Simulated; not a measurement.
Consider the redistribution: `CC(C)[NH][Ga]([Cl])[Cl]` + `[F][InH][Cl]` → `[F][Ga]([Cl])[Cl]` + `CC(C)[NH][InH][Cl]`.

Gas-phase electronic energies from the program, PBE0-D4/def2-TZVP geometries. CBS: MP2 limit from def2 TZ/QZ plus the TZ coupled-cluster correction, frozen cores. DFT in def2-TZVPP. B3LYP here is the variant with VWN-RPA as its local correlation; programs differ in this. def2 core potentials past Kr. For Ga, In outer-core shells are correlated without core-valence functions, which leaves a few kJ/mol of doubt a bond. Scalar relativity is left out up to krypton. One conformer a species, not always the lowest.

`CC(C)[NH][Ga]([Cl])[Cl]`:

Cartesian coordinates in Å:
```
C -0.172 -1.300 -1.125
C -0.172 0.043 -0.410
C -1.573 0.634 -0.338
N 0.416 -0.071 0.914
Ga 1.890 0.749 1.517
Cl 2.979 2.056 0.240
Cl 2.581 0.439 3.504
H 0.841 -1.699 -1.202
H -0.782 -2.025 -0.576
H -0.587 -1.210 -2.132
H 0.461 0.733 -0.980
H -1.556 1.612 0.146
H -2.004 0.747 -1.335
H -2.234 -0.020 0.240
H -0.086 -0.687 1.536
```

`[F][InH][Cl]`:

Z-matrix (Å, degrees):
```
In
F 1 1.939
Cl 1 2.305 2 109.3
H 1 1.688 2 121.8 3 -180.0
```

`[F][Ga]([Cl])[Cl]`:

Z-matrix (Å, degrees):
```
Ga
F 1 1.733
Cl 1 2.104 2 118.3
Cl 1 2.104 2 118.3 3 180.0
```

`CC(C)[NH][InH][Cl]`:

```xyz
15

C     1.109   -0.911   -0.385
C     0.215    0.268   -0.713
C    -0.985   -0.173   -1.541
N    -0.195    0.947    0.497
In    0.027    0.434    2.408
Cl   -1.172    2.019    3.653
H     1.990   -0.597    0.182
H     1.456   -1.403   -1.296
H     0.564   -1.657    0.205
H     0.806    0.965   -1.328
H    -1.632    0.677   -1.771
H    -1.577   -0.907   -0.988
H    -0.670   -0.621   -2.488
H    -0.810    1.729    0.327
H     0.873   -0.770    3.239
```

```
             level  ΔE (kcal/mol)  difference from CCSD(T)/CBS
          B3LYP-D4            5.2                          0.7
            B2PLYP            4.2                         -0.3
               PBE            4.5                          0.0
            r2SCAN            4.2                         -0.3
             B3LYP            5.0                          0.5
     HF/def2-TZVPP            5.1                          0.6
CCSD(T)/def2-TZVPP            3.0                         -1.5
    MP2/def2-QZVPP            3.4                         -1.1
      HF/CBS(def2)            5.2                          0.7
     MP2/CBS(def2)            4.0                         -0.5
       CCSD(T)/CBS            4.5                            0
```

Largest T1 diagnostic among the species: 0.015.

In def2-TZVPP, CCSD(T) changes the Hartree–Fock value by −2.1 kcal/mol (the triples alone add −0.3 kcal/mol) and MP2 changes it by −2.6 kcal/mol.

CCSD(T)/CBS has its own doubt, a few kJ/mol and more with outer-core shells, so smaller differences from it don't rank the levels.

Wall times of runs on species here (4 to 15 atoms): CCSD(T)/def2-QZVPP single point, 4.2 s on one NVIDIA H100 GPU, with 2 threads; B3LYP-D4/def2-TZVPP single point (4 runs), 1.3 to 20 s each on 2 threads, plus one NVIDIA H100 GPU for 2 of the runs; PBE0-D4/def2-TZVPP single point (4 runs), 1 to 13 s each on 2 threads, plus one NVIDIA H100 GPU for 2 of the runs; CCSD(T)/def2-TZVPP single point (4 runs), 1.5 to 30 s each on 2 threads, plus one NVIDIA H100 GPU for 3 of the runs; PBE0-D4/def2-TZVP vibrational analysis (3 runs), 14 s to 4.8 min each on 2 threads, plus one NVIDIA H100 GPU for one of the runs; PBE0-D4/def2-TZVP relaxation (4 runs), 4.7 to 79 s each on 2 threads, plus one NVIDIA H100 GPU for 2 of the runs. The processor was AMD EPYC 7R13 (where recorded). Some hosts and some GPUs were shared, so the times are rough. The program was a development build.
